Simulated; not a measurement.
A set of 12 reactions (ligand exchange), with CCSD(T)/CBS values in kJ/mol:

```csv
reaction,ΔE
`O=C[SiH](Cl)O[SiH3]` + `BNC` → `BN(C)[SiH3]` + `O=C[SiH](O)Cl`,67.7
`C[O][GeH]([OH])[F]` + H₂S → `[OH][GeH]([F])[SH]` + CH₃OH,-2.4
`F[C@H]1O[Si@H]1[GeH3]` + `NB(O)Cl` → `NB(Cl)[O][GeH3]` + `FC1O[SiH2]1`,4.5
`[AlH2]/[N]=C\[SiH3]` + `C=C[Si](N)(O)Cl` → `C=C[Si](N)(Cl)O[SiH3]` + `C=[N][AlH2]`,-119.7
`C[O][Sn][OH]` + NH₃ → `C[O][Sn][NH2]` + H₂O,29.5
`C[NH][Al]([CH3])[SiH3]` + H–F → `C[NH][Al]([CH3])[F]` + SiH₄,-181.8
`O=C[Te][SiH2][AlH2]` + CH₃NH₂ → `CN[SiH2][AlH2]` + `O=C[TeH]`,63.1
`FB(F)C1CO1` + H₂S → `FB(F)S` + `C1CO1`,-50.8
`NB(F)Br` + NH₃ → `NB(N)Br` + H–F,35.2
`[OH][Nb]([F])(=[S])[Cl]` + NH₃ → `[NH2][Nb]([F])(=[S])[Cl]` + H₂O,35.3
`[F][GaH][SiH3]` + HCl → `[F][GaH][Cl]` + SiH₄,-100.5
`[SiH3][GeH2][Cl]` + CH₃NH₂ → `C[NH][GeH2][SiH3]` + HCl,73.8
```

Computed with an electronic-structure code on PBE0-D4/def2-TZVP structures; ΔE is electronic, products minus reactants. CBS: MP2 limit from def2 TZ/QZ plus the TZ coupled-cluster correction, frozen cores. This one scheme is used for every species. Functionals use def2-TZVPP. B3LYP here is the variant with VWN-RPA as its local correlation; programs differ in this. def2 core potentials past Kr. For Br, Ga, Ge, Nb, Sn, Te outer-core shells are correlated without core-valence functions, which leaves a few kJ/mol of doubt a bond. Scalar relativity is left out up to krypton. One conformer a species, not always the lowest. Close contacts that the SMILES don't draw, and that count in the energies: Al···Te 2.86 Å in `O=C[Te][SiH2][AlH2]`.

**Question.** Give the mean, mean absolute and largest difference (level minus CCSD(T)/CBS, kJ/mol) for: PBE-D4, B3LYP-D4, ωB97M-V, B2PLYP, PBE, r2SCAN, PBE0, HF/def2-TZVPP, MP2/def2-TZVPP, SCS-MP2/def2-TZVPP, HF/def2-QZVPP, SCS-MP2/def2-QZVPP, HF/CBS(def2), CCSD/CBS(def2). (Estimate.)

**Answer.** Computed: 
| level | mean | mean absolute | largest |
| --- | --- | --- | --- |
| PBE-D4 | 6.2 | 9.8 | 20.7 |
| B3LYP-D4 | 0.4 | 4.3 | -14.6 |
| ωB97M-V | 0.2 | 3.6 | -8.2 |
| B2PLYP | -0.9 | 6.1 | -15.3 |
| PBE | 6.4 | 10.3 | 22.0 |
| r2SCAN | 2.6 | 5.1 | 10.6 |
| PBE0 | 3.9 | 7.0 | 14.0 |
| HF/def2-TZVPP | -6.3 | 18.7 | -45.6 |
| MP2/def2-TZVPP | -2.8 | 3.4 | -10.4 |
| SCS-MP2/def2-TZVPP | -3.6 | 6.3 | -14.1 |
| HF/def2-QZVPP | -6.7 | 19.6 | -47.3 |
| SCS-MP2/def2-QZVPP | -3.5 | 5.6 | -14.0 |
| HF/CBS(def2) | -6.8 | 19.8 | -47.5 |
| CCSD/CBS(def2) | -1.0 | 2.4 | -8.6 |

The largest T1 diagnostic in the set is 0.023, for `[NH2][Nb]([F])(=[S])[Cl]` (customary mark 0.02).

CCSD(T)/CBS is a level of theory with its own doubt, and the functionals carry their triple-zeta basis error, so these figures describe this set and don't rank the functionals.

Wall-clock times of runs on species here (2 to 15 atoms): PBE-D4/def2-TZVPP single point (40 runs), 0.2 to 6 s each on 2 to 4 threads, plus one NVIDIA H100 GPU for 2 of the runs; B97M-V/def2-TZVPP single point (33 runs), 0.45 to 20 s each on 2 to 4 threads; MP2/def2-QZVPP single point (30 runs), 4.1 to 53 s each on 2 to 4 threads, plus one NVIDIA H100 GPU for 3 of the runs; PBE0-D4/def2-TZVP vibrational analysis (33 runs), 0.8 s to 3.8 min each on 2 to 4 threads. They ran on various AMD EPYC, Arm Neoverse and Intel Xeon processors (where recorded). Some hosts and some GPUs were shared with other jobs. The program was a development build.
